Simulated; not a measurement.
The numbers below are computed, except where a source is named.
Cm+, 95 electrons, occupied as [Rn] 5f7 7s2. Level of theory: Dirac Kohn-Sham, BLYP, spin-unpolarised, spherical densities, finite nucleus; open shells fill j = l - 1/2 first; Fermi nuclear charge, rms radius 5.8153 fm (a radial shooting solver on a logarithmic mesh with Libxc functionals).

Normalised radial functions P(r) = r R(r) (large component), r in bohr:

```
   r/bohr * 6p1/2, o 5f7/2 (the largest magnitude, 0.942, reaches the edge; | marks zero, & curves that meet)
0.0008415                             &
  0.00136                             o*
  0.00218                             o*
 0.003496                             o*
 0.005604                             o *
 0.009056                             o  *
  0.01452                             o    *
  0.02328                             o    *
  0.03762                             o  *
  0.06031                          *  | o
  0.09669                      *      |    o
    0.155                             | *        o
   0.2505                             |         *  o
   0.4016                    *        o
   0.6439        o           *        |
    1.041  o                          |                     *
    1.668            o                |                       *
    2.674                      o      |       *
    4.288                           o |*
    6.929                             &
    11.11                             &
```

6p1/2: eigenvalue -42.390 eV, 4 radial nodes at r = 0.0486, 0.144, 0.334, 0.748 bohr, <r> = 1.50 bohr, 90 % of the charge inside 2.16 bohr. 5f7/2: eigenvalue -13.211 eV, 1 radial node at r = 0.404 bohr, <r> = 1.25 bohr, 90 % of the charge inside 2.02 bohr.

Run time: the calculation behind this took 0.19 s of wall time on one thread (processor not recorded).
